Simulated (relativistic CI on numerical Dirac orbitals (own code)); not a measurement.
**Forbidden lines of Db20+**

Method of calculation: Dirac-Coulomb-Breit CI, orbitals from a KLI potential per configuration, model QED, unscaled Slater integrals (own radial code, finite nucleus).

CI space (outside the closed core [Xe] 4f14 5d10): 5f5.6s2, 5f7, 5f6.6s, 5f4.6s2.6p, 5f5.6s.6p, 5f4.6s2.5g, 5f4.6s2.7s, 5f4.6s2.8s. Double excitations out of closed p, d and f shells are left out; levels of such configurations are missing from the list, as are those of other unlisted configurations, and high levels can miss mixing partners.

```
λ vac (nm)                  Lower                  Upper  Type   A (s⁻¹)  log gf
    181.46    5f5.6s2 6H°_5/2 [3]   5f5.6s2 2F°_5/2 [28]    M1  3.66e+02   -5.96
    184.56    5f5.6s2 6H°_7/2 [2]   5f5.6s2 2G°_7/2 [24]    M1  2.12e+02   -6.06
    207.32    5f5.6s2 6H°_5/2 [3]   5f5.6s2 2G°_7/2 [24]    M1  5.77e+02   -5.53
    245.06    5f5.6s2 6H°_7/2 [2]   5f5.6s2 4I°_9/2 [15]    M1  1.12e+03   -5.00
    246.05    5f5.6s2 6H°_7/2 [2]   5f5.6s2 6H°_5/2 [14]    M1  3.10e+02   -5.77
    272.18    5f5.6s2 6H°_9/2 [6]   5f5.6s2 4H°_7/2 [22]    M1  2.99e+02   -5.58
    275.54    5f5.6s2 6F°_7/2 [9]   5f5.6s2 4G°_9/2 [25]    M1  3.22e+02   -5.44
    283.68    5f5.6s2 6H°_7/2 [2]   5f5.6s2 6F°_5/2 [12]    M1  3.22e+02   -5.63
    288.25    5f5.6s2 6H°_5/2 [3]   5f5.6s2 6H°_5/2 [14]    M1  1.03e+03   -5.11
    290.42  5f5.6s2 4I°_13/2 [10]  5f5.6s2 4L°_15/2 [27]    M1  2.79e+02   -5.25
    326.69    5f5.6s2 6F°_1/2 [5]   5f5.6s2 4F°_3/2 [16]    M1  7.20e+02   -5.34
    327.18    5f5.6s2 6H°_9/2 [6]  5f5.6s2 4K°_11/2 [18]    M1  3.97e+02   -5.12
    330.54   5f5.6s2 2L°_15/2 [7]  5f5.6s2 4M°_17/2 [23]    M1  4.96e+02   -4.83
    359.21    5f5.6s2 4G°_5/2 [1]    5f5.6s2 6H°_5/2 [3]    M1  5.24e+02   -5.22
    365.19    5f5.6s2 6F°_3/2 [4]   5f5.6s2 6F°_5/2 [12]    M1  4.12e+02   -5.31
    410.54   5f5.6s2 6H°_11/2 [8]  5f5.6s2 4L°_13/2 [19]    M1  2.10e+02   -5.13
    430.00   5f5.6s2 6H°_11/2 [8]  5f5.6s2 4K°_11/2 [18]    M1  2.40e+02   -5.10
    456.86    5f5.6s2 4G°_5/2 [1]    5f5.6s2 6H°_7/2 [2]    M1  5.43e+02   -4.87
    457.63   5f5.6s2 2L°_15/2 [7]  5f5.6s2 4M°_15/2 [17]    M1  3.90e+02   -4.71
    494.82  5f5.6s2 4I°_13/2 [10]  5f5.6s2 4L°_13/2 [19]    M1  2.69e+02   -4.86
```

Terms are leading LS components. Brackets give the number of a level in order of energy, since labels repeat. The list gives strong lines, with weight on those to low levels, among the lowest 400 of 5972 levels, so that lines to higher ones, which can be the strongest, are missing. Levels whose partners in the same complex of configurations lie outside the list can be far off, and so can their lines. Rates are taken at the computed energies, electric ones in the length gauge.

At this charge transitions that keep the count of f electrons are usually good to a few per cent. Terms inside the open d or f shell come out 10 to 20 % too wide with unscaled integrals. Levels that differ in their count of f electrons can be misplaced by several ten thousand cm⁻¹, since the correlation energy of f electrons is missing or only estimated; rates across such gaps can be off by orders of magnitude.

LS names give the leading component of a level, which can be under half, so a name can repeat, a term be missing and a line seem to break the LS rules.

Run time: the calculation behind this took 15 s of wall time on one thread of Intel Xeon Platinum 8375C (Ice Lake). The host was shared with other jobs.
